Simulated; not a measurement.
Reactions of CH₇AlOSSi, SMILES `[AlH2][O]CS[SiH3]`.

Computed with an electronic-structure code on PBE0-D4/def2-TZVP structures; ΔE is electronic, products minus reactants. CCSD(T)/CBS adds triple-zeta CCSD(T) − MP2 to the extrapolated MP2 energy (def2 sets, frozen cores). This one scheme is used for every species. One conformer a species, not always the lowest. Close contacts that the SMILES don't draw, and that count in the energies: S···Al 2.50 Å in `[AlH2][O]CS[SiH3]`; S···Al 2.50 Å in `[AlH2][CH](S)O[SiH3]`; S···Al 2.54 Å in `[AlH2][O]CS`; Al···S 2.63 Å in `C[SiH](S)[AlH][OH]`.

(1) Order these by ΔE at CCSD(T)/CBS, lowest first. (An estimate is asked.)
A. `[AlH2][O]CS[SiH3]` → `C[SiH](S)[AlH][OH]`
B. `[AlH2][O]CS[SiH3]` + PH₃ → `[SiH3]P` + `[AlH2][O]CS`
C. `[AlH2][O]CS[SiH3]` + CH₃OH → `COCS[SiH3]` + `[OH][AlH2]`
D. `[AlH2][O]CS[SiH3]` + `C[SiH2]BN` → `C[SiH2]B[NH][AlH2]` + `OCS[SiH3]`
E. `[AlH2][O]CS[SiH3]` + CH₃SH → `CSCS[SiH3]` + `[OH][AlH2]`
F. `[AlH2][O]CS[SiH3]` + `[AlH2][SiH2]Cl` → `[AlH2][SiH]([SiH3])Cl` + `[AlH2][O]CS`
G. `[AlH2][O]CS[SiH3]` + H₂S → `[AlH2][O]CS` + `[SiH3]S`
H. `[AlH2][O]CS[SiH3]` → `[AlH2][CH](S)O[SiH3]`

Largest T1 diagnostic: 0.013, for `[SiH3]P`.

Answers

(1) A (-121.4 kJ/mol), E (-33.4 kJ/mol), C (-5.2 kJ/mol), G (+3.2 kJ/mol), B (+37.7 kJ/mol), F (+48.3 kJ/mol), D (+88.9 kJ/mol), H (+120.8 kJ/mol).

Wall times of runs on species here (3 to 14 atoms): PBE0-D4/def2-TZVP relaxation (18 runs), 0.6 s to 3.1 min each; PBE0-D4/def2-TZVP vibrational analysis (14 runs), 2.9 s to 4.3 min each. They ran on 2 to 4 threads of various AMD EPYC, Arm Neoverse and Intel Xeon processors (where recorded). Some hosts were shared, and the program was a development build.
